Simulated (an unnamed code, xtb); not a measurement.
One start, two levels: C2H8F2Si2 (intended: SMILES C[Si@@H](F)[Si@@H](C)F), positions of C5 and F6 exchanged.

```xyz
14

C      0.1219     1.6964    -1.7928
Si    -0.1077     1.1106    -0.0358
F     -1.6587     1.5077     0.4927
Si     0.1599    -1.1039     0.0450
C     -0.9798    -1.8433    -0.9536
F     -0.0750    -1.6905     1.8009
H     -0.6293     1.2075    -2.4465
H     -0.0103     2.7970    -1.8354
H      1.1420     1.4324    -2.1396
H      0.8883     1.7554     0.8323
H      1.5134    -1.4498    -0.4126
H      0.6740    -1.2013     2.4568
H     -1.0963    -1.4270     2.1450
H      0.0578    -2.7909     1.8437
```
Charge 0, spin multiplicity 1.

With GFN2-xTB as run in xtb 6.7.1 the first stationary point (minimum of the loosely bound pieces) lies 526.6 kcal/mol below the start; it ends as a complex of C2H6F2Si2 + H2 (closest contact H10···H14 3.1 Å), SMILES C/[Si](F)=C\[SiH2]F.[H][H]; point group C1.

What does PBE0/def2-TZVP, restricted (unnamed code) give from the same start?

A different structure: the first stationary point (very flat minimum (lowest mode 4i cm⁻¹; its symmetry is not resolved)) lies 265.0 kcal/mol below the start; it ends as a complex of C2H5FSi2 + FH + H2 (closest contact C5···H14 1.8 Å); point group C1.
Bonds (Å): C1–Si2 1.850, C1–H7 1.092, C1–H8 1.094, C1–H9 1.093, Si2–F3 1.595, Si2–Si4 2.361, Si2–H10 1.484, Si4–C5 1.749, Si4–H11 1.485, F6–H14 0.956, H12–H13 0.748; angles (°): Si2–C1–H7 111.2, Si2–C1–H8 109.7, Si2–C1–H9 110.4, H7–C1–H8 108.7, H7–C1–H9 108.5, H8–C1–H9 108.2, C1–Si2–F3 110.5, C1–Si2–Si4 111.4, C1–Si2–H10 112.5, F3–Si2–Si4 106.0, F3–Si2–H10 108.5, Si4–Si2–H10 107.6, Si2–Si4–C5 119.1, Si2–Si4–H11 124.4 (the first ones only); closest contact between the pieces: C5···H14 1.77. Distances between the pieces and their soft modes are only loosely converged.
PBE0: Another start of this set ends 196.6 kcal/mol lower at this level (the intended structure, SMILES C[Si@@H](F)[Si@@H](C)F; C2). Bonds are judged by distance (1.2 times the sum of covalent radii, 1.32 for bridging hydrogen, 1.5 where pieces are held stiffly; atoms across a flat four-ring of two O, N, S or halogen bridges, and doubly bridged s-block atoms, are not joined).
